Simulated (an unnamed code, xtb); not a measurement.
# Group exchange: CH5N + C2H8OSi2 → CH7NSi + C2H6OSi

Species: CH5N (methylamine) `CN`, singlet; C2H8OSi2 `O[SiH2]/C=C/[SiH3]`, singlet; CH7NSi `CN[SiH3]`, singlet; C2H6OSi `C=C[SiH2]O`, singlet. The partners trade H for SiH3: N–H and C–SiH3 bonds give way to N–SiH3 and C–H.

Shapes, held fixed at every level: PBE0-D4/def2-TZVP. Flexible molecules stand in one conformer, not always the lowest. Programs: unnamed code, xtb 6.7.1. The zero-point and thermal change to 298 K, harmonic and unscaled (PBE0-D4/def2-TZVP), is -1.5 kJ/mol.

**Question.** Estimate ΔH(298 K) of this reaction.

**Answer.** The highest level, CCSD(T)/CBS estimate, gives ΔH(298 K) = -46.1 kJ/mol; the levels span -86.8 to -38.8. The column of differences is taken from that level and isn't an error. No measured value is set beside it here. The CBS estimate extrapolates MP2 from def2-TZVPP and def2-QZVPP and adds CCSD(T) − MP2 in the triple-zeta set, cores frozen. Core time is wall time times threads, on shared x86 and Arm servers, and rough.

| level | kind | ΔH(298 K) (kJ/mol) | less CCSD(T)/CBS estimate | core time (sum over the molecules) |
| --- | --- | --- | --- | --- |
| GFN0-xTB | semi-empirical | -86.8 | -40.7 | – |
| PBE-D4/def2-TZVPP | GGA | -38.8 | +7.3 | 34 s |
| r2SCAN-D4/def2-TZVPP | meta-GGA | -44.8 | +1.3 | 63 s |
| PBE0-D4/def2-TZVPP | global hybrid | -41.9 | +4.2 | 38 s |
| wB97M-V/def2-TZVPP | range-separated hybrid | -47.5 | -1.4 | 2.4 min |
| MP2/def2-SVP | perturbation theory | -45.7 | +0.4 | – |
| CCSD/def2-TZVPP | coupled cluster or CI | -47.8 | -1.7 | – |
| CCSD(T)/CBS estimate | coupled cluster or CI | -46.1 | 0.0 | 29 min |

Time and hardware: wall time, on various Arm Neoverse and Intel Xeon processors (where recorded). PBE0-D4/def2-TZVP vibrational analysis in the unnamed code (4 runs, 7 to 13 atoms), 25 s to 4 min each on 2 to 4 threads. Each time covers all that its run computed. Some hosts were shared with other jobs. The unnamed code was a development build.
